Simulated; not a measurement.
Isolated molecules relaxed with PBE0-D4/def2-TZVP; ΔE leaves out vibrations. CCSD(T)/CBS is the MP2 limit (def2-TZVPP, def2-QZVPP) plus CCSD(T) − MP2 in def2-TZVPP, frozen cores. DFT in def2-TZVPP. B3LYP here is the variant with VWN-RPA as its local correlation; programs differ in this. HSE06 is defined as in plane-wave codes. For Br, Ga, Se outer-core shells are correlated without core-valence functions, which leaves a few kJ/mol of doubt a bond. Scalar relativity is left out up to krypton. One conformer a species, not always the lowest.

Reaction (ligand exchange at a Ga–Br bond): `[F][GaH][Br]` + `C[SeH]` → `C[Se][GaH][F]` + HBr

```
             level  ΔE (kcal/mol)  difference from CCSD(T)/CBS
           BLYP-D4            3.8                         -0.7
         r2SCAN-D4            4.8                          0.3
        r2SCAN0-D4            5.4                          0.9
          HSE06-D4            4.8                          0.3
          PBE-QIDH            5.7                          1.2
             B3LYP            5.9                          1.4
      MP2/def2-SVP            5.8                          1.3
     CCSD/def2-SVP            6.2                          1.7
SCS-MP2/def2-TZVPP            5.9                          1.4
SCS-MP2/def2-QZVPP            5.7                          1.2
       CCSD(T)/CBS            4.5                            0
```

Largest T1 diagnostic among the species: 0.012.

From BLYP to BHLYP (50 % exact exchange), in def2-TZVPP and without D4, ΔE moves by +1.7 kcal/mol. At CCSD(T), def2-SVP lies +1.1 kcal/mol from the extrapolated value and def2-TZVPP +0.6 kcal/mol.

CCSD(T)/CBS has its own doubt, a few kJ/mol and more with outer-core shells, so smaller differences from it don't rank the levels.

Wall times of runs on species here (2 to 8 atoms): BLYP-D4/def2-TZVPP single point (4 runs), 0.44 to 2.5 s each; r2SCAN-D4/def2-TZVPP single point (4 runs), 1.1 to 7 s each; PBE0-D4/def2-TZVP relaxation (4 runs), 2.5 s to 2 min each; PBE0-D4/def2-TZVP vibrational analysis (4 runs), 3.5 s to 2.2 min each. They ran on 2 to 4 threads of AMD EPYC 7R13 (where recorded). Some hosts were shared with other jobs. The program was a development build.
